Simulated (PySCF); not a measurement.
Isomers of C7H10SSi, from PySCF 2.14.0, PBE0-D3(BJ)/def2-SVP geometry optimisation, gas phase. One conformer each, no zero-point energy, no frequencies.

Task: Which isomer lies lower at this level?
A. `[SiH3:1][S:2][C@H:3]1[C@H:4]2[CH:5]=[CH:6][C@@H:7]1[CH:8]=[CH:9]2` with Si1–S2–C3–C4 156°: A = 2539, B = 815.0, C = 752.2 MHz, dipole 1.57 D
B. `[CH3:1][S:2][SiH2:3][c:4]1[cH:5][cH:6][cH:7][cH:8][cH:9]1` with C1–S2–Si3–C4 178°, S2–Si3–C4–C5 1°: A = 3471, B = 576.1, C = 498.6 MHz, dipole 0.76 D

Result: B. That is `CS[SiH2]c1ccccc1`, 50.8 kcal/mol below the other.

```tsv
SMILES	mapped SMILES	E (Eh)	relative (kcal/mol)	relative (kJ/mol)	dipole (D)
CS[SiH2]c1ccccc1	[CH3:1][S:2][SiH2:3][c:4]1[cH:5][cH:6][cH:7][cH:8][cH:9]1	-959.49342	0.0	0.0	0.76
[SiH3]S[C@H]1[C@H]2C=C[C@@H]1C=C2	[SiH3:1][S:2][C@H:3]1[C@H:4]2[CH:5]=[CH:6][C@@H:7]1[CH:8]=[CH:9]2	-959.41240	50.8	212.7	1.57
```

As drawn, the lower has an aromatic ring and an Si–C bond, which the higher lacks; the higher has a C=C bond outside aromatic rings, which the lower lacks.

Time and hardware: of two timed runs behind this (PBE0-D3(BJ)/def2-SVP geometry optimisation; inputs of 19 atoms), the shorter took 3.4 min of wall time and the longer 6.5 min, on one thread of Arm Neoverse N1 or Intel Xeon Platinum 8175M. The hosts were shared, so the times are rough.
